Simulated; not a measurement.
Ga(OMe2)F3 (C₂H₆F₃GaO). Total charge 0; singlet. Geometry PBE-D4/def2-SVP, basis def2-TZVP.

```xyz
13

Ga   -0.2022    1.5898   -0.9072
O    -0.2900   -0.2142    0.0340
C    -0.2239   -0.2016    1.4703
C     0.3573   -1.3199   -0.6188
H    -0.7798    0.6993    1.7887
H     0.8316   -0.1467    1.8128
H    -0.7108   -1.1158    1.8681
H     1.4447   -1.3265   -0.3909
H    -0.1118   -2.2685   -0.2855
H     0.1912   -1.1687   -1.7012
F    -0.6356    1.0281   -2.5285
F     1.4997    2.0027   -0.6549
F    -1.3703    2.4421    0.1132
```

```csv
run,HOMO (eV),LUMO (eV)
A,-8.40,-1.36
B,-8.01,-1.74
C,-9.70,-0.67
D,-7.96,-1.56
E,-9.47,-1.05
F,-12.21,1.51
```

B3LYP takes the VWN-RPA correlation.

**Question.** The runs used B3LYP, PBE, PBE0, r2SCAN, revPBE, ωB97X-V. Estimate which is which.

**Answer.** A r2SCAN (0 % exact exchange); B PBE (0 % exact exchange); C PBE0 (25 % exact exchange); D revPBE (0 % exact exchange); E B3LYP (20 % exact exchange); F ωB97X-V (range-separated). Exact exchange lowers occupied and raises empty levels; among semilocal functionals meta-GGAs tend to open the gap a little, and such runs are hard to tell apart. The gap grows from 6.27 eV (PBE) to 13.72 eV (ωB97X-V).

Timing: 6 timed runs behind this (inputs of 13 atoms) needed 2.8 to 12 s of wall time each (median 5.7 s), on 4 threads of Arm Neoverse V2. Among them: PBE-D4/def2-TZVP single point, 2.8 s; wB97X-V/def2-TZVP single point, 12 s. The times give a sense of scale, and aren't a controlled comparison. The hosts were shared with other jobs. The program was a development build.
